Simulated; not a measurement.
The numbers below are computed, except where a source is named.
Species: the francium ion Fr+. Configuration: [Rn] (the NIST ground configuration).

Code: a radial shooting solver on a logarithmic mesh with Libxc functionals. Model: scalar-relativistic Kohn-Sham, OLYP, spin-polarised, spherical densities, finite nucleus; Fermi nuclear charge, rms radius 5.6951 fm.

Energy parts (eV):
part                       energy
total                  -660049.67
kinetic                 759197.53
electron-nucleus      -1656814.14
Hartree                 249431.97
exchange-correlation    -11865.03

Orbitals (lengths in bohr, moments of r in powers of bohr; r(max) is where P^2 peaks; r(90%) holds 90 % of the orbital's charge):
orbital  occ.  eigenvalue (eV)      <r^2>    r(max)  r(90%)
1s          2        -101304.4  0.0003057  0.008956  0.0273
2s          2        -18548.13   0.004600   0.05254  0.0970
2p          6        -15689.99   0.004005   0.04426  0.0934
3s          2        -4581.431    0.02948    0.1483   0.236
3p          6        -3775.385    0.03101    0.1497   0.245
3d         10        -3014.170    0.02573    0.1221   0.230
4s          2        -1112.889     0.1383    0.3316   0.501
4p          6        -848.8205     0.1596    0.3519   0.542
4d         10        -562.3619     0.1761    0.3559   0.580
4f         14        -251.1289     0.1857    0.3137   0.621
5s          2        -227.4908     0.6278    0.7035    1.06
5p          6        -149.3752     0.8049    0.7820    1.21
5d         10         -63.3075      1.215    0.9057    1.52
6s          2         -33.7251      3.457     1.579    2.52
6p          6         -17.3434      5.618     1.931    3.25
7s          0          -6.1980      25.41     4.374    6.80

The highest occupied level is 6p at -17.343 eV. The electron density at the nucleus is 4.461e+06 e/bohr^3 (large components only). For comparison, the ionisation energy in NIST's Atomic Spectra Database is 22 eV (semi-empirical). In exact Kohn-Sham theory the highest level is minus the ionisation energy, but local and semilocal functionals leave it too shallow, through self-interaction and a potential that decays too fast; potentials with the right tail come closer.

Beside tabulated values, note that scalar-relativistic runs lack spin-orbit coupling.

Time and hardware: the calculation behind this took 0.29 s (wall time) on one thread (processor not recorded).
